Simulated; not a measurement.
Og XLI, 78 electrons, occupied as [Xe] 4f14 5d9 6s1 (not the ground configuration).

Calculated with a radial shooting solver on a logarithmic mesh with Libxc functionals: scalar-relativistic Kohn-Sham, PBE, spin-polarised, spherical densities, finite nucleus; open shells are filled with parallel spins first (spin-orbit coupling, left out, can overturn this in heavy ions); Fermi nuclear charge, rms radius 6.14 fm (estimated from 0.836 A^(1/3) + 0.57 fm).

Energy parts (Ry):
| part | energy |
|---|---|
| total | -106760.7454 |
| kinetic | 149591.4220 |
| electron-nucleus | -283990.0956 |
| Hartree | 29033.3460 |
| exchange-correlation | -1395.4178 |

Orbitals (lengths in bohr, moments of r in powers of bohr; r(max) is where P^2 peaks):
orbital  occ.  eigenvalue (Ry)    r(max)      <r^4>      <r^2>
1s up       1        -16466.13  0.004488  4.362e-08  0.0001153
1s down     1        -16466.10  0.004488  4.362e-08  0.0001153
2s up       1        -3525.599   0.03068  5.092e-06   0.001664
2s down     1        -3525.548   0.03068  5.092e-06   0.001664
2p up       3        -2563.581   0.02960  7.048e-06   0.001858
2p down     3        -2563.532   0.02960  7.048e-06   0.001858
3s up       1        -1029.614   0.08996  0.0001838    0.01096
3s down     1        -1029.581   0.08996  0.0001838    0.01096
3p up       3        -774.6829    0.1006  0.0003014    0.01386
3p down     3        -774.6503    0.1006  0.0003014    0.01386
3d up       5        -637.6006   0.08387  0.0002482    0.01198
3d down     5        -637.5570   0.08388  0.0002482    0.01198
4s up       1        -369.5750    0.1995   0.003344    0.04848
4s down     1        -369.5201    0.1995   0.003344    0.04848
4p up       3        -286.5756    0.2280   0.005813    0.06362
4p down     3        -286.5247    0.2280   0.005810    0.06361
4d up       5        -234.2925    0.2308   0.006978    0.06832
4d down     5        -234.2338    0.2308   0.006972    0.06830
4f up       7        -188.6794    0.1926   0.005886    0.05998
4f down     7        -188.6223    0.1926   0.005878    0.05995
5s up       1        -165.6410    0.3897    0.04106     0.1737
5s down     1        -165.4859    0.3896    0.04096     0.1735
5p up       3        -135.5999    0.4481    0.07101     0.2283
5p down     3        -135.4003    0.4478    0.07080     0.2279
5d up       5        -114.4457    0.4808    0.09813     0.2662
5d down     4        -114.2209    0.4804    0.09782     0.2658
6s up       1        -92.62884    0.6859     0.3296     0.4994
6s down     0        -92.35438    0.6860     0.3301     0.4998

The highest occupied level is 6s up at -1260.3 eV. The density falls to 0.001 e/bohr^3 at r = 1.31 bohr.

Timing: the run behind this took 0.41 s of wall time on one thread (processor not recorded).
